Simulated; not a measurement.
`N[SiH2]B(F)F`. Charge 0, multiplicity 1.

```xyz
9

N     1.185   -0.413   -1.077
Si    0.100   -0.630    0.242
B    -1.116    0.946    0.701
F    -1.981    0.888    1.700
F    -1.095    2.085    0.027
H     1.969    0.212   -0.974
H     0.820   -0.366   -2.015
H    -0.783   -1.788   -0.065
H     0.901   -0.934    1.459
```

List the harmonic frequencies (cm⁻¹, unscaled) at PBE0-D4/def2-TZVP. (Estimate.)

The calculation gave: 34, 112, 117, 286, 316, 365, 419, 584, 609, 740, 841, 873, 910, 917, 1256, 1356, 1586, 2210, 2215, 3601, 3691.

Is this a minimum?

Yes, all 21 modes are real.

Give the ideal-gas thermochemistry at 298.15 K and 1 bar (rigid rotor, harmonic oscillator; point group Cs, symmetry number 1).

Zero-point energy 137.8 kJ/mol; H(298) − E = 159.4 kJ/mol; entropy 356.1 J/(mol·K), of which translation 165.6, rotation 112.5, vibration 77.9; G(298) − E = 53.2 kJ/mol. Modes under 100 cm⁻¹ are hindered rotations or soft bends, so the harmonic entropy is rough.

And at 400, 500, 600, 800 and 1000 K?


```csv
T (K),H − E (kJ/mol),S (J/mol/K),G − E (kJ/mol)
400,171.1,389.8,15.2
500,184.1,418.7,-25.3
600,198.2,444.5,-68.5
800,229.1,488.7,-161.9
1000,262.3,525.8,-263.5
```

Wall-clock times of runs on this molecule (9 atoms): PBE0-D4/def2-TZVP relaxation, 22 s; PBE0-D4/def2-TZVP vibrational analysis, 52 s. They ran on 2 threads of AMD EPYC 9R45. The hosts were shared, and the program was a development build.
